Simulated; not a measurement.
Reaction (redistribution): `C[B]([GeH3])[AlH][F]` + `OB(F)O[SiH3]` → `C[B](F)[GeH3]` + `O[B](O[SiH3])[AlH][F]`

Gas-phase electronic energies from the program, PBE0-D4/def2-TZVP geometries. CCSD(T)/CBS adds triple-zeta CCSD(T) − MP2 to the extrapolated MP2 energy (def2 sets, frozen cores). Functionals use def2-TZVPP. HSE06 is defined as in plane-wave codes. For Ge outer-core shells are correlated without core-valence functions, which leaves a few kJ/mol of doubt a bond. Scalar relativity is left out up to krypton. One conformer a species, not always the lowest.

```tsv
level	ΔE (kcal/mol)
HSE06-D4	1.9
SCS-MP2/def2-QZVPP	2.3
```

What does CCSD(T)/CBS give? (Best estimate.)

Computed: +2.4 kcal/mol. The listed levels differ from it by -0.5, -0.1 kcal/mol.

Largest T1 diagnostic among the species: 0.014.

At CCSD(T), def2-SVP lies +1.6 kcal/mol from the extrapolated value and def2-TZVPP −0.2 kcal/mol. From BLYP to BHLYP (50 % exact exchange), in def2-TZVPP and without D4, ΔE moves by +3.7 kcal/mol. In def2-TZVPP, CCSD(T) changes the Hartree–Fock value by −3.4 kcal/mol (the triples alone add −0.8 kcal/mol) and MP2 changes it by −3.4 kcal/mol.

CCSD(T)/CBS has its own doubt, a few kJ/mol and more with outer-core shells, so smaller differences from it don't rank the levels.

Wall times of runs on species here (9 to 12 atoms): PBE0-D4/def2-TZVPP single point (4 runs), 1.2 to 6 s each; PBE0-D4/def2-TZVP vibrational analysis (4 runs), 53 s to 4.2 min each. They ran on 2 to 4 threads of AMD EPYC 9R45 or Arm Neoverse V1 (where recorded). Some hosts were shared, and the program was a development build.
